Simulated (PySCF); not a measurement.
Al(Cl)2(OH)(NH3) (AlCl2H4NO), SMILES N.[Cl][Al]([OH])[Cl] (of its parts, which are bonded in the computed structure), neutral, multiplicity 1. Atoms are numbered in the order given.

```xyz
9

Al    -0.2222    -0.2169     0.0000
Cl     0.0271     0.9082    -1.7959
Cl     0.0271     0.9082     1.7959
O     -1.3360    -1.5236     0.0000
H     -2.2918    -1.4330     0.0000
N      1.4109    -1.3760     0.0000
H      1.0876    -2.3480     0.0000
H      1.9910    -1.2280     0.8294
H      1.9910    -1.2280    -0.8294
```
Charge 0, spin multiplicity 1.

Geometry: r2SCAN-D4/def2-SVP. The structure was generated by enumeration; whether it is a known compound was not checked. Other conformers were not sampled.

All values below come from PBE/pcSseg-1 in PySCF.

GIAO shieldings, no solvent; atoms alike by connectivity are averaged. δ = σ(ref) − σ: ³⁵Cl against HCl (σ = 936.5 ppm); ¹⁷O against H2O (σ = 334.3 ppm); ¹H against TMS (σ = 31.49 ppm); ¹⁵N against NH3 (σ = 267.0 ppm), references at their B3LYP-D3(BJ)/def2-TZVP geometries, non-relativistic (without spin–orbit terms, shifts of atoms bonded to Cl or Br come out too high).

```
atoms       nucleus  count  δ (ppm)
----------  -------  -----  -------
Cl2, Cl3       ³⁵Cl      2     -7.9
O4              ¹⁷O      1      ___
H7, H8, H9       ¹H      3     2.34
H5               ¹H      1      ___
N6              ¹⁵N      1     47.1
```

Some entries are withheld; supply them. (An estimate is asked for; the answer gives what the named calculation found.)


- H5, δ (ppm): 1.66
- O4, δ (ppm): 51.1
